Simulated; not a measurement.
Values are calculated unless marked as measured or tabulated.
Species: P3+. Configuration: [Ne] 3s1 3p1 (not the ground configuration).

Level of theory: Dirac Kohn-Sham, BLYP, spin-unpolarised, spherical densities, point nucleus; open shells fill j = l - 1/2 first (a radial shooting solver on a logarithmic mesh with Libxc functionals).

Energy parts (hartree):
| part | energy |
|---|---|
| total | -339.56082 |
| kinetic | 340.87829 |
| electron-nucleus | -792.97225 |
| Hartree | 134.71371 |
| exchange-correlation | -22.18056 |

Orbitals (lengths in bohr, moments of r in powers of bohr; <r^-3> diverges for s and p1/2):
orbital  occ.  eigenvalue (hartree)   <1/r>  <r^-3>
1s1/2       2             -78.14314   14.65       -
2s1/2       2              -7.84206   2.831       -
2p1/2       2              -6.05741   2.732       -
2p3/2       4              -6.02333   2.716   63.51
3s1/2       1              -1.69664  0.8320       -
3p1/2       1              -1.32054  0.7414       -
3p3/2       0              -1.31698  0.7390   6.667

The highest occupied level is 3p1/2 at -35.934 eV. The density falls to 0.001 e/bohr^3 at r = 3.20 bohr. Summed over all electrons, <r^2> = 9.454 bohr^2, which gives a Langevin (diamagnetic) susceptibility term of -7.49 x 10^-6 cm^3/mol.

Cost: the calculation behind this took 0.05 s (wall time) on one thread (processor not recorded).
